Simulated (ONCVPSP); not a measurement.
# Pseudopotential generation for protactinium (Pa): ONCV, PBE, non-relativistic.

- Element: protactinium
- Generator: ONCVPSP 4.0.1
- Type: optimised norm-conserving Vanderbilt (ONCV)
- Functional: PBE
- Relativity: non-relativistic
- Frozen core: [Xe] 4f14 5d10
- Valence charge: 13
- Reference configuration: 5f2 6s2 6p6 6d1 7s1.75 7p0.25
- Partial waves: 6s+7s: rc 2.75 bohr, ncon 3, nbas 8, qcut 5.1 1/bohr, 3 projectors, debl 3.8 Ha; 6p+7p: rc 3.60 bohr, ncon 4, nbas 8, qcut 3.1 1/bohr, 2 projectors; 6d: rc 4.00 bohr, ncon 4, nbas 8, qcut 4.5 1/bohr, 2 projectors, debl 0.5 Ha; 5f: rc 1.90 bohr, ncon 4, nbas 9, qcut 8.9 1/bohr, 2 projectors, debl 3.2 Ha
- Local potential: polynomial inside 1.60 bohr (lpopt 4, dvloc0 -1 Ha)
- Core correction: polynomial model core, fcfact 0.55

Poles of the logarithmic derivatives, all-electron (AE) and pseudo (PS). s: poles at -1.1, 2.5 (AE) and -1.1, 2.3, 2.5 (PS) Ha. p: poles at -0.8, 1.2, 4.0 (AE) and -0.8, 1.1, 2.4, 4.4 (PS) Ha. d: poles at -0.0, 1.4, 3.7 (AE) and -0.0, 1.4, 3.1, 4.8 (PS) Ha. f: poles at 0.1 (AE) and 0.1 (PS) Ha. Test radii: s 2.79, p 3.65, d 4.06, f 1.92 bohr.

* Cutoffs needed: 32 Ha and 35 Ha (the cutoffs (Ha) at which the residual kinetic energy of the hardest occupied pseudo-wave falls to 1 and 0.1 mHa per electron)
* Ghost test: no bound ghost flagged; GHOST(+) flagged for s at 62.6 eV, p at 64.6 eV
* Largest excitation error: -9.1 meV (all-electron minus pseudo) for 5f2 6s2 6p6 6d0 7s2 7p0, out of 4 test configurations
* rms error of d²Exc/dni dnj: 5.55 mHa without and 1.08 mHa with the model core

Run time: the ONCVPSP run behind this took 9.4 s (wall time) on one thread (processor not recorded).
